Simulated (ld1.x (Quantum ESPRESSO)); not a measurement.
# Building the TM potential for hafnium (Hf) (LDA (PZ), scalar-relativistic).

```json
{
 "Element": "Hf (Z = 72)",
 "Generator": "ld1.x (Quantum ESPRESSO) 7.5",
 "Type": "norm-conserving Troullier–Martins (Kleinman–Bylander form)",
 "Functional": "LDA (PZ)",
 "Relativity": "scalar-relativistic",
 "Frozen core": "[Kr] 4d10",
 "Valence charge": "26",
 "Reference configuration": "4f14 5s2 5p6 5d2 6s2 6p0",
 "Partial waves": "5p (bound): rc 2.15 bohr; 5d (bound): rc 3.05 bohr; 4f (bound): rc 0.55 bohr; 5s (bound): rc 1.35 bohr",
 "Local potential": "the s channel",
 "Core correction": "Bessel-smoothed model core inside 0.35 bohr"
}
```

Occupied shells without a wave of their own: 6s. They enter only through the test configuration that unscreens the potential, and ld1.x also counts them in the model core charge.

All-electron outer shells of the reference configuration (LDA (PZ), scalar-relativistic, ld1.x):

| shell | level (eV) | outermost node (bohr) | outermost maximum (bohr) |
| --- | --- | --- | --- |
| 4p | -378.36 | 0.25 | 0.46 |
| 4d | -206.47 | 0.23 | 0.47 |
| 5s | -67.17 | 0.55 | 1.01 |
| 5p | -35.71 | 0.60 | 1.16 |
| 4f | -17.03 | – | 0.45 |
| 6s | -5.27 | 1.37 | 2.89 |
| 5d | -2.87 | 0.67 | 1.71 |
| 6p | -1.47 | 1.66 | 4.05 |

Question: Is a potential produced?

Answer: No. ld1.x (Quantum ESPRESSO) 7.5 stopped with "run_pseudo: Errors in PS-KS equation": the pseudo-atom solver did not find the valence states with the expected number of nodes, which is the usual sign of a ghost state. Before that it printed "Warning: n=4, l=3 expected 0 nodes, found 1".

Time and hardware: the run behind this lasted 0.6 s of wall time on one thread (processor not recorded).
